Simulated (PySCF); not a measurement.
C7H7ClO.
Numbering: `[CH:1]#[C:2]/[CH:3]=[C:4](/[Cl:5])[C@H:6]([CH3:7])[CH:8]=[O:9]` (hydrogens: H10 on C1; H11 on C3; H12 on C6; H13, H14, H15 on C7; H16 on C8)

Computed geometry: GFN2-xTB, gas phase.

**Question.** List the bond lengths, angles and torsions at this level.

**Answer.** 
```csv
bond,length (Å)
C1≡C2,1.202
C2–C3,1.407
C3=C4,1.335
C4–Cl5,1.732
C4–C6,1.500
C6–C7,1.530
C6–C8,1.517
C8=O9,1.195
C1–H10,1.049
C3–H11,1.081
C6–H12,1.099
"C7–H13, C7–H14, C7–H15",1.087
C8–H16,1.108
```

Bonds in one row agree within 0.01 Å and their mean is given. A selection of angles:
```csv
angle,degrees
C1–C2–C3,178.3
C2–C3–C4,123.0
C3–C4–Cl5,120.2
C3–C4–C6,125.3
Cl5–C4–C6,114.5
C4–C6–C7,111.7
C4–C6–C8,110.4
C7–C6–C8,111.4
C6–C8–O9,125.3
```

Dihedral angles: C2–C3–C4–Cl5 180° (antiperiplanar); C3–C4–C6–C7 -110° (anticlinal); C4–C6–C8–O9 139° (anticlinal).

The 6 C–C bonds span 1.202 Å (C1≡C2, drawn triple) to 1.530 Å (C6–C7, drawn single), a spread of 0.328 Å. Of the pairs four or more bonds apart, C2···H12 is among the closest relative to their van der Waals radii: 2.49 Å, 86 % of the sum of Bondi's values.

Point group: C1 (no symmetry element, even within 0.4 Å). No GFN2-xTB frequencies stand behind this structure, so it isn't proved a minimum. The numbers are those of one conformer.

Run time: the TDDFT B3LYP/def2-SVPD run behind this (16 atoms in its input) needed 51 s (wall time) on one thread (processor not recorded).
